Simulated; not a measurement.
The numbers below are computed, except where a source is named.
Species: the thorium ion Th3+. Configuration: [Xe] 4f14 5d10 5f1 6s1.75 6p6 7p0.25 (fractional occupations, a model configuration). Level of theory: Dirac Kohn-Sham, B86b exchange with PBE correlation, spin-unpolarised, spherical densities, point nucleus; open shells are shared between the two j in proportion to 2j + 1 (a radial shooting solver on a logarithmic mesh with Libxc functionals).

Unscreened Slater integrals over Kohn-Sham orbitals (eV). Large and small components are both included. Empty in this configuration: 6d3/2.

| integral | value |
|---|---|
| F0(7p3/2,7p3/2) | 5.7443 |
| F2(7p3/2,7p3/2) | 3.1851 |
| F0(7p3/2,7p1/2) | 5.9826 |
| G2(7p3/2,7p1/2) | 3.1706 |
| F0(7p3/2,5f7/2) | 7.2451 |
| F2(7p3/2,5f7/2) | 1.7884 |
| G2(7p3/2,5f7/2) | 0.51368 |
| G4(7p3/2,5f7/2) | 0.47237 |
| F0(7p3/2,5f5/2) | 7.2624 |
| F2(7p3/2,5f5/2) | 1.7544 |
| G2(7p3/2,5f5/2) | 0.49859 |
| G4(7p3/2,5f5/2) | 0.45910 |
| F0(7p3/2,6d3/2) | 6.7290 |
| F2(7p3/2,6d3/2) | 2.7203 |
| G1(7p3/2,6d3/2) | 1.2466 |
| G3(7p3/2,6d3/2) | 1.0677 |
| F0(7p1/2,7p1/2) | 6.2750 |
| F0(7p1/2,5f7/2) | 7.8287 |
| G4(7p1/2,5f7/2) | 0.57887 |
| F0(7p1/2,5f5/2) | 7.8493 |
| G2(7p1/2,5f5/2) | 0.61664 |
| F0(7p1/2,6d3/2) | 7.2160 |
| G1(7p1/2,6d3/2) | 1.9828 |
| F0(5f7/2,5f7/2) | 15.749 |
| F2(5f7/2,5f7/2) | 7.7424 |
| F4(5f7/2,5f7/2) | 4.9925 |
| F6(5f7/2,5f7/2) | 3.6387 |
| F0(5f7/2,5f5/2) | 15.920 |
| F2(5f7/2,5f5/2) | 7.8277 |
| F4(5f7/2,5f5/2) | 5.0488 |
| G2(5f7/2,5f5/2) | 7.8213 |
| G4(5f7/2,5f5/2) | 5.0455 |
| G6(5f7/2,5f5/2) | 3.6781 |
| F0(5f7/2,6d3/2) | 11.134 |
| F2(5f7/2,6d3/2) | 4.4368 |
| G3(5f7/2,6d3/2) | 2.3662 |
| G5(5f7/2,6d3/2) | 1.7630 |
| F0(5f5/2,5f5/2) | 16.098 |
| F2(5f5/2,5f5/2) | 7.9202 |
| F4(5f5/2,5f5/2) | 5.1108 |
| F0(5f5/2,6d3/2) | 11.185 |
| F2(5f5/2,6d3/2) | 4.3817 |
| G1(5f5/2,6d3/2) | 3.1228 |
| G3(5f5/2,6d3/2) | 2.2805 |
| F0(6d3/2,6d3/2) | 9.4783 |
| F2(6d3/2,6d3/2) | 5.1387 |

Cost: the calculation behind this took 0.28 s of wall time on one thread (processor not recorded).
